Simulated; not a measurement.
`C=N[SiH](F)F` + `C#CB(F)F` → `C#C[SiH](F)F` + `C=NB(F)F`  (redistribution)

Program: an electronic-structure code. Geometries: PBE0-D4/def2-TZVP. ΔE: electronic, gas phase. CCSD(T)/CBS adds triple-zeta CCSD(T) − MP2 to the extrapolated MP2 energy (def2 sets, frozen cores). Functionals use def2-TZVPP. B3LYP here is the variant with VWN-RPA as its local correlation; programs differ in this. Each species was taken in one conformer, which may not be the lowest.

Q: Is it downhill or uphill in electronic energy at CCSD(T)/CBS, and by how much? (Best estimate.)

A: Computed: Downhill: ΔE = -8.2 kJ/mol.

Q: What do these levels give: BHLYP-D4, B3LYP, LC-ωPBE, CCSD(T)/def2-TZVPP, MP2/def2-QZVPP, CCSD/CBS(def2)? (An estimate is asked.)

A: the program gave: BHLYP-D4 -9.4, B3LYP -11.7, LC-ωPBE -11.3, CCSD(T)/def2-TZVPP -8.5, MP2/def2-QZVPP -7.8, CCSD/CBS(def2) -8.4 kJ/mol.

Largest T1 diagnostic among the species: 0.014.

Leaving LDA and LC-ωPBE aside and taking each functional with its dispersion term where it has one, the values, not all of them listed here, spread over 4.4 kJ/mol, from PBE-D4 to ωB97X-V. At CCSD(T), def2-SVP lies −8.2 kJ/mol from the extrapolated value and def2-TZVPP −0.4 kJ/mol.

Wall times of runs on species here (6 to 8 atoms): PBE-D4/def2-TZVPP single point (4 runs), 1 to 2.9 s each; PBE0-D4/def2-TZVP vibrational analysis (4 runs), 31 s to 2.3 min each. They ran on 2 threads of Arm Neoverse V1 or Arm Neoverse V2 (where recorded). Some hosts were shared, so the times are rough. The program was a development build.
